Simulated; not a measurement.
Worked example: GeH2F2 + Ge(CH3)F2 → GeH2F + Ge(CH3)F3

Species: GeH2F2 (difluorogermane) `[F][GeH2][F]`, singlet; Ge(CH3)F2, doublet; GeH2F `[F][GeH2]`, doublet; Ge(CH3)F3, singlet. A radical takes F: the energy is the difference in strength between two Ge–F bonds in different surroundings.

Shapes, held fixed at every level: PBE0-D4/def2-TZVP. Programs: an electronic-structure code. The zero-point and thermal change to 298 K, harmonic and unscaled (PBE0-D4/def2-TZVP), is -1.6 kJ/mol.

At CCSD(T)/def2-TZVPP; 1 Eh = 2625.50 kJ/mol:

| species | energy (Eh) |
| --- | --- |
| GeH2F2 | -2276.361072 |
| Ge(CH3)F2 | -2314.975859 |
| GeH2F | -2176.525712 |
| Ge(CH3)F3 | -2414.814161 |

Problem. Work out ΔH(298 K) of the reaction at this level.

Solution. 
1. Products less reactants: (-2176.525712) + (-2414.814161) − [(-2276.361072) + (-2314.975859)] = -0.002942 Eh = -7.7 kJ/mol.
2. With the thermal change: -7.7 + (-1.6) = -9.3 kJ/mol.

Other levels give -12.9 (MP2/def2-SVP) to +3.4 kJ/mol (PBE-D4/def2-TZVPP). No measured value is set beside it here. Open shells run unrestricted. Relativity is left out for Ge. Outer-core shells of Ge are correlated in most correlated rows, in sets that cover them unevenly.

Time and hardware: 32 timed runs behind this (inputs of 4 to 8 atoms) took 0.8 s to 2.2 min of wall time each (median 4 s), on 2 to 4 threads of AMD EPYC 7R13 or AMD EPYC 9R45 (where recorded), plus one NVIDIA H100 GPU for one of the runs. Some hosts and some GPUs were shared, so the times are rough. The program was a development build.
